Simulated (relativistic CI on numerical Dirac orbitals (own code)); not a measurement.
## Mt¹⁸⁺: computed level list

Computed by Dirac-Coulomb-Breit CI, KLI orbitals optimised for each configuration, model QED (radiative potential, 1s self-energy scaled to tabulated hydrogen-like ionisation energies), unscaled Slater integrals (own radial code, finite nucleus).

Configurations in the expansion (outside the closed core [Xe] 4f14 5d10): 5f⁵6s²6p⁶, 5f⁷6p⁶, 5f⁶6s6p⁶, 5f⁶6s²6p⁵, 5f⁷6s6p⁵, 5f³6s²6p⁶6d², 5f⁴6s²6p⁶7s, 5f⁵6s6p⁶7s, 5f³6s²6p⁶7s², 5f⁴6s²6p⁶8s, 5f⁵6p⁶7s². Levels of other configurations are missing.

| No. | Configuration | Term | J | E (cm⁻¹) | % | Lifetime (s) | jj configuration (%) |
| --- | --- | --- | --- | --- | --- | --- | --- |
| 1 | 5f⁶(3P)6p⁵ | ⁴D° | 3/2 | 0.0 | 15 |  | 5f5/2^6 6p3/2^3 (89) |
| 2 | 5f⁶(5D)6p⁵ | ⁶D° | 5/2 | 27645.9 | 21 | 1.04e-03 | 5f5/2^5 5f7/2 6p3/2^3 (86) |
| 3 | 5f⁶(5D)6p⁵ | ⁶D° | 1/2 | 33725.9 | 26 | 4.71e-04 | 5f5/2^5 5f7/2 6p3/2^3 (88) |
| 4 | 5f⁶(5D)6p⁵ | ⁴F° | 3/2 | 38098.3 | 22 | 4.94e-04 | 5f5/2^5 5f7/2 6p3/2^3 (90) |
| 5 | 5f⁶(7F)6p⁵ | ⁸F° | 7/2 | 43366.0 | 27 | 4.47e-03 | 5f5/2^5 5f7/2 6p3/2^3 (51) |
| 6 | 5f⁶(7F)6p⁵ | ⁸F° | 9/2 | 51369.9 | 27 | 3.43e-02 | 5f5/2^5 5f7/2 6p3/2^3 (51) |
| 7 | 5f⁶(5G)6p⁵ | ⁶G° | 13/2 | 55013.7 | 21 |  | 5f5/2^5 5f7/2 6p3/2^3 (76) |
| 8 | 5f⁶(7F)6p⁵ | ⁸F° | 11/2 | 55858.5 | 19 | 2.69e-01 | 5f5/2^5 5f7/2 6p3/2^3 (59) |
| 9 | 5f⁶(7F)6p⁵ | ⁶F° | 1/2 | 56003.2 | 27 | 1.17e-03 | 5f5/2^5 5f7/2 6p3/2^3 (68) |
| 10 | 5f⁶(5D)6p⁵ | ⁴F° | 5/2 | 56890.7 | 20 | 1.52e-03 | 5f5/2^5 5f7/2 6p3/2^3 (57) |
| 11 | 5f⁶(7F)6p⁵ | ⁶D° | 3/2 | 58807.5 | 17 | 1.04e-03 | 5f5/2^5 5f7/2 6p3/2^3 (49) |
| 12 | 5f⁶(3H)6p⁵ | ⁴I° | 15/2 | 61520.7 | 22 | 4.18e-01 | 5f5/2^5 5f7/2 6p3/2^3 (88) |
| 13 | 5f⁶(3K)6p⁵ | ⁴K° | 11/2 | 62649.9 | 12 | 5.61e-02 | 5f5/2^5 5f7/2 6p3/2^3 (81) |
| 14 | 5f⁶(3K)6p⁵ | ⁴I° | 9/2 | 68100.2 | 25 | 2.58e-01 | 5f5/2^5 5f7/2 6p3/2^3 (90) |
| 15 | 5f⁶(7F)6p⁵ | ⁶G° | 7/2 | 68559.4 | 19 | 3.56e-03 | 5f5/2^5 5f7/2 6p3/2^3 (53) |
| 16 | 5f⁶(5D)6p⁵ | ⁴F° | 3/2 | 70558.5 | 23 | 2.36e-03 | 5f5/2^5 5f7/2 6p3/2^3 (74) |
| 17 | 5f⁶(7F)6p⁵ | ⁸D° | 5/2 | 71580.7 | 13 | 4.54e-03 | 5f5/2^5 5f7/2 6p3/2^3 (60) |
| 18 | 5f⁶(7F)6p⁵ | ⁸D° | 3/2 | 76715.7 | 18 | 1.93e-04 | 5f5/2^4 5f7/2^2 6p3/2^3 (70) |
| 19 | 5f⁶(7F)6p⁵ | ⁸G° | 13/2 | 76976.1 | 20 | 2.84e-03 | 5f5/2^5 5f7/2 6p3/2^3 (50) |
| 20 | 5f⁶(5G)6p⁵ | ⁴G° | 7/2 | 77532.5 | 15 | 3.40e-03 | 5f5/2^5 5f7/2 6p3/2^3 (61) |
| 21 | 5f⁶(5G)6p⁵ | ⁴G° | 9/2 | 77994.9 | 17 | 5.84e-03 | 5f5/2^5 5f7/2 6p3/2^3 (60) |
| 22 | 5f⁶(7F)6p⁵ | ⁶G° | 9/2 | 79261.4 | 21 | 5.62e-03 | 5f5/2^5 5f7/2 6p3/2^3 (45) |
| 23 | 5f⁶(3H)6p⁵ | ⁴G° | 5/2 | 79595.0 | 19 | 3.59e-03 | 5f5/2^5 5f7/2 6p3/2^3 (73) |
| 24 | 5f⁶(3D)6p⁵ | ⁴F° | 7/2 | 82504.3 | 13 | 4.52e-04 | 5f5/2^4 5f7/2^2 6p3/2^3 (47) |
| 25 | 5f⁶(7F)6p⁵ | ⁶G° | 11/2 | 82840.7 | 23 | 5.10e-03 | 5f5/2^5 5f7/2 6p3/2^3 (45) |
| 26 | 5f⁶(3F)6p⁵ | ⁴D° | 1/2 | 83971.3 | 39 | 2.63e-04 | 5f5/2^4 5f7/2^2 6p3/2^3 (68) |
| 27 | 5f⁶(5G)6p⁵ | ⁶G° | 13/2 | 85427.1 | 21 | 1.11e-03 | 5f5/2^4 5f7/2^2 6p3/2^3 (59) |
| 28 | 5f⁶(3I)6p⁵ | ⁴H° | 7/2 | 85798.4 | 16 | 2.58e-03 | 5f5/2^5 5f7/2 6p3/2^3 (66) |
| 29 | 5f⁶(7F)6p⁵ | ⁸F° | 9/2 | 86281.1 | 18 | 6.33e-04 | 5f5/2^5 5f7/2 6p3/2^3 (40) |
| 30 | 5f⁶(7F)6p⁵ | ⁸F° | 11/2 | 89137.0 | 17 | 8.19e-04 | 5f5/2^4 5f7/2^2 6p3/2^3 (50) |
| 31 | 5f⁶(7F)6p⁵ | ⁸G° | 15/2 | 90818.5 | 24 | 9.21e-04 | 5f5/2^4 5f7/2^2 6p3/2^3 (81) |
| 32 | 5f⁶(7F)6p⁵ | ⁸F° | 5/2 | 92355.6 | 16 | 3.59e-04 | 5f5/2^4 5f7/2^2 6p3/2^3 (53) |
| 33 | 5f⁶(3G)6p⁵ | ⁴F° | 3/2 | 92739.4 | 22 | 2.84e-04 | 5f5/2^4 5f7/2^2 6p3/2^3 (72) |
| 34 | 5f⁶(3K)6p⁵ | ⁴K° | 11/2 | 92934.8 | 14 | 6.88e-04 | 5f5/2^4 5f7/2^2 6p3/2^3 (72) |
| 35 | 5f⁶(3F)6p⁵ | ⁴F° | 5/2 | 93286.9 | 16 | 2.65e-04 | 5f5/2^4 5f7/2^2 6p3/2^3 (69) |
| 36 | 5f⁶(5D)6p⁵ | ⁶D° | 1/2 | 99225.3 | 33 | 2.62e-04 | 5f5/2^4 5f7/2^2 6p3/2^3 (73) |
| 37 | 5f⁶(7F)6p⁵ | ⁸D° | 3/2 | 100275.1 | 20 | 3.71e-04 | 5f5/2^4 5f7/2^2 6p3/2^3 (69) |
| 38 | 5f⁶(3K)6p⁵ | ⁴K° | 15/2 | 100695.3 | 17 | 7.67e-04 | 5f5/2^4 5f7/2^2 6p3/2^3 (90) |
| 39 | 5f⁶(3K)6p⁵ | ⁴L° | 17/2 | 100906.4 | 20 | 9.87e-04 | 5f5/2^4 5f7/2^2 6p3/2^3 (93) |
| 40 | 5f⁶(3G)6p⁵ | ⁴G° | 7/2 | 100926.5 | 14 | 5.00e-04 | 5f5/2^4 5f7/2^2 6p3/2^3 (51) |
| 41 | 5f⁶(7F)6p⁵ | ⁶G° | 3/2 | 101196.1 | 22 | 2.49e-04 | 5f5/2^4 5f7/2^2 6p3/2^3 (70) |
| 42 | 5f⁶(5L)6p⁵ | ⁶K° | 9/2 | 101998.7 | 25 | 7.66e-04 | 5f5/2^4 5f7/2^2 6p3/2^3 (83) |
| 43 | 5f⁶(7F)6p⁵ | ⁶F° | 5/2 | 102520.8 | 20 | 5.11e-04 | 5f5/2^4 5f7/2^2 6p3/2^3 (70) |
| 44 | 5f⁶(3K)6p⁵ | ⁴K° | 13/2 | 102675.6 | 19 | 8.45e-04 | 5f5/2^4 5f7/2^2 6p3/2^3 (74) |
| 45 | 5f⁶(5D)6p⁵ | ⁶F° | 7/2 | 102972.5 | 21 | 7.83e-04 | 5f5/2^4 5f7/2^2 6p3/2^3 (76) |

Energies count from the lowest computed level; ° marks odd parity; lifetimes are radiative, by E1, M1, E2, M2 decay to levels of this space only; some are left blank where a channel outside the calculation adds to the decay or the decay crosses a small, uncertain gap. Percentages are summed over parent terms; the parents shown are those of the largest component, closed shells are left out there. Filled j subshells are mostly left out of the jj labels.

The mean weight of the leading LS term, summed over parents, in these 45 levels is 20 %, and that of the leading jj configuration (from the same eigenvectors) 68 %, so jj coupling describes them better and the LS labels are nominal.

At this charge energies of transitions that change n are usually good to better than 1 %, and those within a shell (Δn = 0) to a few per cent. Terms inside the open d or f shell come out 10 to 20 % too wide with unscaled integrals. The computed lowest level isn't the tabulated ground level, which NIST ASD gives as 5f5 6H°5/2.

LS names give the leading component of a level, which can be under half, so a name can repeat, a term be missing and a line seem to break the LS rules.

Time and hardware: the calculation behind this took 19 s (wall time) on one thread (processor not recorded).
